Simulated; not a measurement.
Values are calculated unless marked as measured or tabulated.
All-electron atom: At3.7+ in [Ne] 3s2 3p5.3 3d10 4s2 4p6 4d10 4f14 5s2 5p6 5d10 6s2 6p2 (fractional occupations, a model configuration).

Level of theory: Dirac Kohn-Sham, LDA (Slater exchange, Perdew-Wang correlation), spin-unpolarised, spherical densities, point nucleus; open shells are shared between the two j in proportion to 2j + 1 (a radial shooting solver on a logarithmic mesh with Libxc functionals).

Energy parts (Ry):
| part | energy |
|---|---|
| total | -45641.9145 |
| kinetic | 53894.8899 |
| electron-nucleus | -115843.6683 |
| Hartree | 17105.3891 |
| exchange-correlation | -798.5252 |

Orbitals (lengths in bohr, moments of r in powers of bohr; r(max) is where P^2 peaks):
orbital      occ.  eigenvalue (Ry)    r(max)  small-component weight
1s1/2           2        -7042.013  0.009296                1.06e-01
2s1/2           2        -1281.734   0.05455                2.47e-02
2p1/2           2        -1233.326   0.03963                2.48e-02
2p3/2           4        -1042.149   0.04770                2.15e-02
3s1/2           2        -317.0487    0.1534                8.38e-03
3p1/2     1.76667        -295.1425    0.1426                8.33e-03
3p3/2     3.53333        -251.8521    0.1588                7.39e-03
3d3/2           4        -216.2024    0.1228                7.28e-03
3d5/2           6        -207.0750    0.1271                7.04e-03
4s1/2           2        -77.60006    0.3427                2.96e-03
4p1/2           2        -67.94863    0.3393                2.86e-03
4p3/2           4        -57.02320    0.3717                2.49e-03
4d3/2           4        -41.35193    0.3607                2.30e-03
4d5/2           6        -39.29896    0.3703                2.21e-03
4f5/2           6        -18.83823    0.3200                1.87e-03
4f7/2           8        -18.33448    0.3243                1.84e-03
5s1/2           2        -17.16204    0.7300                8.65e-04
5p1/2           2        -13.65617    0.7584                7.78e-04
5p3/2           4        -11.36040    0.8317                6.58e-04
5d3/2           4         -6.31653    0.9303                4.76e-04
5d5/2           6         -6.00175    0.9571                4.50e-04
6s1/2           2         -4.21292     1.633                1.89e-04
6p1/2    0.666667         -3.28646     1.811                1.51e-04
6p3/2     1.33333         -2.92603     1.996                1.28e-04

The highest occupied level is 6p3/2 at -39.811 eV. The density falls to 0.001 e/bohr^3 at r = 3.61 bohr. Summed over all electrons, <r^2> = 43.67 bohr^2, which gives a Langevin (diamagnetic) susceptibility term of -34.6 x 10^-6 cm^3/mol.

Run time: the calculation behind this took 0.18 s on one thread (processor not recorded).
